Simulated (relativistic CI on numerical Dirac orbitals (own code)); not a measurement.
Line list: Forbidden lines, At23+

Computed by Dirac-Coulomb-Breit CI, separate exchange-only KLI orbitals for each configuration, QED by a radiative potential, unscaled Slater integrals (own radial code, finite nucleus).

Configuration list (outside the closed core [Kr] 4d10): 4f¹⁴5s², 4f¹⁴5s5p, 4f¹⁴5s5d, 4f¹³5s²5p, 4f¹⁴5s5f, 4f¹⁴5p5d, 4f¹⁴5s5g, 4f¹³5s²5d, 4f¹⁴5s6s, 4f¹⁴5s6p, 4f¹⁴5p5g, 4f¹³5s²5f, 4f¹³5s²6s, 4f¹⁴5d5f, 4f¹⁴5s6d, 4f¹³5s²6p, 4f¹⁴5p², 4f¹³5p³, 4f¹³5p²5d, 4f¹⁴5d², 4f¹³5p5d², 4f¹³5d³, 4f¹⁴5f², 4f¹³5p5f², 4f¹³5d5f², 4f¹⁴5p5f, 4f¹³5p²5f, 4f¹³5p5d5f, 4f¹⁴5g², 4f¹³5p5g², 4f¹³5d5g², 4f¹⁴5d5g, 4f¹³5p5d5g, 4f¹³5d²5g. Double excitations out of closed p, d and f shells are left out; levels of such configurations are missing from the list, as are those of other unlisted configurations, and high levels can miss mixing partners. These lack a partner that the ground configuration has and come out too high: 4f¹³5s²6s, 4f¹³5s²6p, 4f¹³5s²5f.

| λ vac (Å) | Lower | Upper | Type | A (s⁻¹) | E lower (cm⁻¹) | E upper (cm⁻¹) |
| --- | --- | --- | --- | --- | --- | --- |
| 63.978 | 4f¹³5s²5p ³G3 [9] | 4f¹³5p³ ³H5 [89] | E2 | 1.77e+05 | 953415 | 2516442 |
| 64.138 | 4f¹³5s²5p ³G4 [8] | 4f¹³5p³ ³H6 [79] | E2 | 1.77e+05 | 904411 | 2463544 |
| 65.179 | 4f¹³5s²5p ³D3 [7] | 4f¹³5p³ ⁵F5 [73] | E2 | 1.51e+05 | 900514 | 2434754 |
| 74.155 | 4f¹⁴5p² ¹D2 [12] | 4f¹³5p³ ³G4 [92] | E2 | 8.10e+05 | 1173256 | 2521792 |
| 75.174 | 4f¹⁴5p² ³P0 [6] | 4f¹³5p³ ³F2 [62] | E2 | 1.50e+06 | 867024 | 2197272 |
| 77.272 | 4f¹⁴5p² ¹D2 [12] | 4f¹³5p³ ³D3 [81] | E2 | 3.59e+06 | 1173256 | 2467394 |
| 78.168 | 4f¹⁴5p² ¹S0 [25] | 4f¹³5p³ ¹D2 [115] | E2 | 2.36e+06 | 1548626 | 2827916 |
| 78.330 | 4f¹⁴5p² ³P1 [11] | 4f¹³5p³ ³F2 [75] | E2 | 2.38e+06 | 1166856 | 2443510 |
| 78.971 | 4f¹⁴5p² ³P0 [6] | 4f¹³5p³ ³D2 [52] | E2 | 3.79e+06 | 867024 | 2133307 |
| 79.062 | 4f¹⁴5p² ¹D2 [12] | 4f¹³5p³ ³F4 [74] | E2 | 4.41e+05 | 1173256 | 2438083 |
| 81.029 | 4f¹³5s²5p ³G5 [13] | 4f¹³5p³ ³H6 [79] | E2 | 2.08e+05 | 1229412 | 2463544 |
| 81.413 | 4f¹³5s²5p ³D3 [7] | 4f¹³5p³ ³G5 [51] | E2 | 1.79e+05 | 900514 | 2128824 |
| 96.450 | 4f¹⁴5p² ³P1 [11] | 4f¹³5p³ ³F3 [63] | E2 | 3.10e+05 | 1166856 | 2203668 |
| 97.048 | 4f¹⁴5p² ³P1 [11] | 4f¹³5p³ ³F2 [62] | E2 | 5.26e+05 | 1166856 | 2197272 |
| 97.049 | 4f¹⁴5p² ¹D2 [12] | 4f¹³5p³ ³F3 [63] | E2 | 3.97e+05 | 1173256 | 2203668 |
| 98.334 | 4f¹⁴5p² ¹D2 [12] | 4f¹³5p³ ³G4 [59] | E2 | 6.30e+05 | 1173256 | 2190201 |
| 103.90 | 4f¹⁴5s² ¹S0 [1] | 4f¹³5s²5p ³F2 [10] | E2 | 6.36e+05 | 0 | 962424 |
| 299.79 | 4f¹³5s²5p ³G3 [9] | 4f¹³5s²5p ³G4 [18] | M1 | 3.23e+05 | 953415 | 1286977 |
| 307.69 | 4f¹³5s²5p ³G4 [8] | 4f¹³5s²5p ³G5 [13] | M1 | 3.12e+05 | 904411 | 1229412 |
| 333.01 | 4f¹⁴5s5p ³P°1 [3] | 4f¹⁴5s5p ³P°2 [4] | M1 | 2.78e+05 | 408726 | 709015 |

Terms are leading LS components. Brackets give the number of a level in order of energy, since labels repeat. The list gives strong lines, with weight on those to low levels, among the lowest 400 of 10579 levels, so that lines to higher ones, which can be the strongest, are missing. Levels whose partners in the same complex of configurations lie outside the list can be far off, and so can their lines. Rates are taken at the computed energies, electric ones in the length gauge.

At this charge energies of transitions that change n are usually good to better than 1 %, and those within a shell (Δn = 0) to a few per cent.

LS names give the leading component of a level, which can be under half, so a name can repeat, a term be missing and a line seem to break the LS rules.

Cost: the calculation behind this took 26 s of wall time on one thread of Arm Neoverse N1. The host was shared with other jobs.
